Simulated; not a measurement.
`CCO[SiH2]P` + `NBO` → `CNBO` + `CO[SiH2]P`  (substitution at a C–C bond)

Program: an electronic-structure code. Geometries: PBE0-D4/def2-TZVP. ΔE: electronic, gas phase. CCSD(T)/CBS is the MP2 limit (def2-TZVPP, def2-QZVPP) plus CCSD(T) − MP2 in def2-TZVPP, frozen cores. This one scheme is used for every species. Functionals use def2-TZVPP. One conformer a species, not always the lowest.

```csv
level,ΔE (kJ/mol)
ωB97X-V,46.4
CCSD(T)/def2-TZVPP,47.9
MP2/def2-QZVPP,50.8
CCSD/CBS(def2),48.9
```

**Question.** What does CCSD(T)/CBS give? (Estimate.)

**Answer.** Computed: +48.9 kJ/mol. The listed levels differ from it by -2.5, -1.0, 1.9, 0.0 kJ/mol.

Largest T1 diagnostic among the species: 0.012.

CCSD(T)/CBS has its own doubt, a few kJ/mol and more with outer-core shells, so smaller differences from it don't rank the levels.

Wall times of runs on species here: PBE0-D4/def2-TZVP vibrational analysis (2 runs), 44 to 62 s each. They ran on 2 threads of AMD EPYC 9B45 (where recorded). Some shared hosts; development build.
